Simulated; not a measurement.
Neutral roentgenium, 111 electrons, occupied as [Rn] 5f14 6d10 7s1 (a chosen configuration; the ground configuration is not known). Calculated with a radial shooting solver on a logarithmic mesh with Libxc functionals: Dirac Kohn-Sham, LDA (Slater exchange, Perdew-Zunger correlation), spin-unpolarised, spherical densities, point nucleus.

Radial electron density D(r) = 4 pi r^2 rho(r):

r (bohr),D(r) (e/bohr)
0.000616,45.61
0.0007172,53.26
0.0008416,62.46
0.0009797,72.32
0.00115,83.93
0.001338,96.09
0.001571,110.0
0.001829,123.9
0.002146,139.2
0.002498,153.6
0.002932,168.1
0.003413,180.5
0.004005,191.0
0.004662,197.8
0.005471,200.9
0.00637,199.5
0.007475,193.9
0.008702,185.7
0.01021,176.2
0.01189,169.1
0.01395,166.8
0.01624,171.8
0.01906,184.5
0.02219,201.0
0.02604,217.0
0.03031,224.4
0.03557,220.0
0.04141,206.0
0.0486,190.5
0.05657,186.2
0.06639,198.2
0.07729,217.7
0.0907,228.0
0.1056,215.1
0.1239,183.9
0.1442,160.5
0.1693,160.6
0.1971,174.3
0.2313,173.9
0.2692,145.7
0.3159,103.6
0.3678,77.56
0.4316,71.81
0.5025,72.97
0.5897,66.80
0.6865,53.72
0.8056,39.43
0.9378,29.28
1.101,21.89
1.281,16.58
1.503,12.03
1.75,8.531
2.054,5.661
2.391,3.616
2.806,2.081
3.267,1.116
3.834,0.5098
4.463,0.2099
5.237,0.06924
6.097,0.01998
7.155,0.004319
8.329,0.0007967

D(r) has 5 maxima, at r = 0.00560, 0.0310, 0.0900, 0.213, 0.491 bohr, and minima at 0.0136, 0.0548, 0.156, 0.421 bohr, inside which lie 2.25, 10.55, 30.39, 63.59 electrons.

Run time: the calculation behind this took 0.22 s on one thread of Arm Neoverse V2. The host was shared with other jobs, which can slow a run.
